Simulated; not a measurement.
Someone proposes this structure and relaxes it. Al2Cl4, start arrangement: direct bond, ends staggered.

```xyz
6

Al     0.0000     0.0000    -1.2100
Al     0.0000     0.0000     1.2100
Cl     1.9312     0.0000    -2.3250
Cl    -1.9312     0.0000    -2.3250
Cl     0.0000     1.9312     2.3250
Cl     0.0000    -1.9312     2.3250
```
Charge 0, spin multiplicity 1.

Calculation: PBE0-D3(BJ)/def2-TZVP, restricted as run.

After 6 energy evaluations the energy has fallen by 14.6 kcal/mol and the network of the start is kept, and the end is three-dimensional, 5 bonds (2 Al with 3 neighbours, 4 Cl with 1 neighbour), SMILES [Cl][Al]([Cl])[Al]([Cl])[Cl]. The end point (D2d): very flat minimum (lowest mode 11 cm⁻¹; its symmetry is not resolved).

Final geometry:
```xyz
6

Al     0.0000     0.0000    -1.2707
Al     0.0000     0.0000     1.2707
Cl     1.7898     0.0000    -2.3495
Cl    -1.7898     0.0000    -2.3495
Cl     0.0000     1.7898     2.3495
Cl     0.0000    -1.7898     2.3495
```

Bonds are judged by distance (1.2 times the sum of covalent radii, 1.32 for bridging hydrogen, 1.5 where pieces are held stiffly; atoms across a flat four-ring of two O, N, S or halogen bridges, and doubly bridged s-block atoms, are not joined).
